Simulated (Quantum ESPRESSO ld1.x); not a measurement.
All-electron atom: Cf+ in [Rn] 5f10 7s1 (the NIST ground configuration).

All-electron calculation, scalar-relativistic Kohn-Sham, LDA (Slater exchange, VWN5 correlation), spin-polarised, spherical densities, point nucleus; open shells are filled with parallel spins first. Program: ld1.x of Quantum ESPRESSO 7.5.

Energy parts (hartree):
total: -32929.613
kinetic: 39984.520
electron-nucleus: -84521.543
Hartree: 12121.865
exchange-correlation: -514.455

Orbitals (lengths in bohr, moments of r in powers of bohr; r(90%) holds 90 % of the orbital's charge):
| orbital | occ. | eigenvalue (hartree) | <1/r> | r(90%) | <r^4> | <r> |
|---|---|---|---|---|---|---|
| 1s up | 1 | -4988.4830 | 138.9 | 0.0231 | 1.381e-07 | 0.01237 |
| 1s down | 1 | -4988.4827 | 138.9 | 0.0231 | 1.381e-07 | 0.01237 |
| 2s up | 1 | -956.2118 | 32.73 | 0.0814 | 0.00001831 | 0.05192 |
| 2s down | 1 | -956.2105 | 32.73 | 0.0814 | 0.00001831 | 0.05192 |
| 2p up | 3 | -774.2357 | 26.20 | 0.0809 | 0.00001796 | 0.04937 |
| 2p down | 3 | -774.2345 | 26.20 | 0.0809 | 0.00001796 | 0.04937 |
| 3s up | 1 | -246.3714 | 11.97 | 0.197 | 0.0006450 | 0.1342 |
| 3s down | 1 | -246.3532 | 11.97 | 0.197 | 0.0006450 | 0.1342 |
| 3p up | 3 | -196.6636 | 10.16 | 0.210 | 0.0008133 | 0.1401 |
| 3p down | 3 | -196.6446 | 10.16 | 0.210 | 0.0008132 | 0.1401 |
| 3d up | 5 | -157.9794 | 9.353 | 0.198 | 0.0006335 | 0.1279 |
| 3d down | 5 | -157.9638 | 9.354 | 0.198 | 0.0006334 | 0.1279 |
| 4s up | 1 | -65.1604 | 5.242 | 0.413 | 0.01263 | 0.2888 |
| 4s down | 1 | -65.1468 | 5.242 | 0.413 | 0.01263 | 0.2888 |
| 4p up | 3 | -48.9849 | 4.518 | 0.453 | 0.01823 | 0.3142 |
| 4p down | 3 | -48.9722 | 4.518 | 0.453 | 0.01822 | 0.3142 |
| 4d up | 5 | -34.2711 | 4.078 | 0.479 | 0.02247 | 0.3249 |
| 4d down | 5 | -34.2571 | 4.078 | 0.479 | 0.02245 | 0.3248 |
| 4f up | 7 | -19.1916 | 3.741 | 0.485 | 0.02341 | 0.3157 |
| 4f down | 7 | -19.1723 | 3.741 | 0.485 | 0.02336 | 0.3157 |
| 5s up | 1 | -15.0650 | 2.416 | 0.830 | 0.2096 | 0.5886 |
| 5s down | 1 | -15.0076 | 2.420 | 0.829 | 0.2086 | 0.5880 |
| 5p up | 3 | -9.9073 | 2.056 | 0.948 | 0.3555 | 0.6673 |
| 5p down | 3 | -9.8362 | 2.060 | 0.947 | 0.3539 | 0.6664 |
| 5d up | 5 | -4.9255 | 1.721 | 1.12 | 0.6962 | 0.7737 |
| 5d down | 5 | -4.8439 | 1.724 | 1.12 | 0.6947 | 0.7728 |
| 6s up | 1 | -2.3573 | 1.023 | 1.85 | 5.132 | 1.298 |
| 6s down | 1 | -2.2836 | 1.017 | 1.86 | 5.244 | 1.304 |
| 6p up | 3 | -1.1651 | 0.7839 | 2.40 | 14.49 | 1.650 |
| 6p down | 3 | -1.1086 | 0.7765 | 2.42 | 14.97 | 1.663 |
| 5f up | 7 | -0.4336 | 1.140 | 1.92 | 7.389 | 1.185 |
| 7s up | 1 | -0.3686 | 0.3554 | 5.05 | 279.4 | 3.500 |
| 5f down | 3 | -0.3553 | 1.127 | 1.98 | 8.647 | 1.208 |
| 7s down | 0 | -0.3336 | 0.3484 | 5.22 | 315.7 | 3.583 |

The highest occupied level is 5f down at -9.667 eV. For comparison, the ionisation energy in NIST's Atomic Spectra Database is 12.0 eV (semi-empirical). In exact Kohn-Sham theory the highest level is minus the ionisation energy, but local and semilocal functionals leave it too shallow, through self-interaction and a potential that decays too fast; potentials with the right tail come closer. Summed over all electrons, <r^2> = 68.58 bohr^2, which gives a Langevin (diamagnetic) susceptibility term of -54.3 x 10^-6 cm^3/mol. Spin moment in Bohr magnetons: 5.

Beside tabulated values, note that scalar-relativistic runs lack spin-orbit coupling.

Timing: the run behind this needed 1.2 s (wall time) on one thread (processor not recorded).
